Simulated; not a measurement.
Results of a calculation; reference values are marked as such.
All-electron atom: Tb20+ in [Kr] 4d7 5p2 (not the ground configuration).

Code: a radial shooting solver on a logarithmic mesh with Libxc functionals. Model: scalar-relativistic Kohn-Sham, PBE, spin-polarised, spherical densities, finite nucleus; open shells are filled with parallel spins first (spin-orbit coupling, left out, can overturn this in heavy ions); Fermi nuclear charge, rms radius 5.06 fm.

Energy parts (hartree):
part                       energy
total                 -11540.6460
kinetic                12433.5115
electron-nucleus      -27241.2858
Hartree                 3500.8308
exchange-correlation    -233.7026

Orbitals (lengths in bohr, moments of r in powers of bohr; r(max) is where P^2 peaks; r(90%) holds 90 % of the orbital's charge):
orbital  occ.  eigenvalue (hartree)      <r^2>   r(max)  <1/r>  r(90%)
1s up       1             -1926.631  0.0006317  0.01364  73.09  0.0389
1s down     1             -1926.614  0.0006317  0.01364  73.09  0.0389
2s up       1             -337.2157   0.009892  0.07751  16.97   0.142
2s down     1             -337.1256   0.009891  0.07751  16.97   0.142
2p up       3             -302.0206   0.007991  0.06281  15.80   0.132
2p down     3             -301.9424   0.007989  0.06281  15.80   0.132
3s up       1             -91.27158    0.06510   0.2195  6.255   0.350
3s down     1             -91.22050    0.06504   0.2196  6.256   0.350
3p up       3             -80.41809    0.06520   0.2155  5.875   0.355
3p down     3             -80.36027    0.06513   0.2155  5.876   0.354
3d up       5             -66.33941    0.05449   0.1761  5.572   0.335
3d down     5             -66.25801    0.05445   0.1762  5.572   0.335
4s up       1             -33.41236     0.2975   0.4920  2.789   0.732
4s down     1             -33.17229     0.2974   0.4920  2.788   0.731
4p up       3             -29.61192     0.3233   0.5088  2.606   0.767
4p down     3             -29.37195     0.3232   0.5088  2.606   0.767
4d up       5             -24.43672     0.3482   0.5147  2.395   0.809
4d down     2             -24.19540     0.3480   0.5147  2.396   0.809
4f up       0             -18.78353     0.3473   0.4623  2.128   0.834
4f down     0             -18.56414     0.3457   0.4610  2.135   0.832
5s up       0             -16.45650      1.038   0.9614  1.449    1.34
5s down     0             -16.21406      1.039   0.9618  1.449    1.34
5p up       2             -14.95622      1.153    1.013  1.361    1.42
5p down     0             -14.71467      1.154    1.014  1.361    1.42

The highest occupied level is 5p up at -406.98 eV. The configuration is held as typed, so some empty levels lie below it. Summed over all electrons, <r^2> = 8.412 bohr^2, which gives a Langevin (diamagnetic) susceptibility term of -6.66 x 10^-6 cm^3/mol. The spin density at the nucleus is -12.011 e/bohr^3 (1s -4.168, 2s -9.049, 3s -0.042, 4s 1.248). Spin moment in Bohr magnetons: 5.

Time and hardware: the calculation behind this took 0.14 s (wall time) on one thread (processor not recorded).
